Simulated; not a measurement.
Process, species as SMILES: C[SiH](Cl)O[SiH3] + 4 [H][H] (H2) → C (CH4) + Cl (HCl) + O (H2O) + 2 [SiH4] (SiH4)
Each molecule is optimised on its own at B3LYP-D3(BJ)/def2-TZVP, one conformer each, not searched for the lowest.
Geometry of the first species:
```xyz
12

Si     0.5899     0.0014    -0.7186
C      2.1473    -0.9930    -0.6185
Cl     0.8006     1.7248     0.4194
O     -0.6605    -0.8608    -0.1335
Si    -2.1093    -0.7867     0.6420
H      0.2816     0.4469    -2.0904
H      2.0455    -1.9118    -1.2002
H      2.9923    -0.4259    -1.0127
H      2.3654    -1.2619     0.4163
H     -2.9968     0.1920    -0.0260
H     -1.9090    -0.3891     2.0523
H     -2.7155    -2.1331     0.5817
```

Property: energy of full hydrogenation (electronic energy difference), in kJ/mol. Cores are frozen in the correlated levels unless marked. No spin-orbit coupling. No relativistic terms. CBS marks a two-point X^-3 extrapolation of the correlation energy; Hartree-Fock from the larger set.

CCSD(T)/CBS(cc-pV(T+d)Z,cc-pV(Q+d)Z) gives 233.4 kJ/mol.

Another calculation gave 192.4 kJ/mol. Which level was it?
(A) PBE0/def2-TZVPD
(B) revPBE/def2-TZVPD
(C) r2SCANh/def2-TZVPD
(D) SVWN5/def2-TZVPD

A, PBE0/def2-TZVPD. The others give 179.1 (revPBE), 230.2 (r2SCANh), 205.8 (SVWN5) kJ/mol.
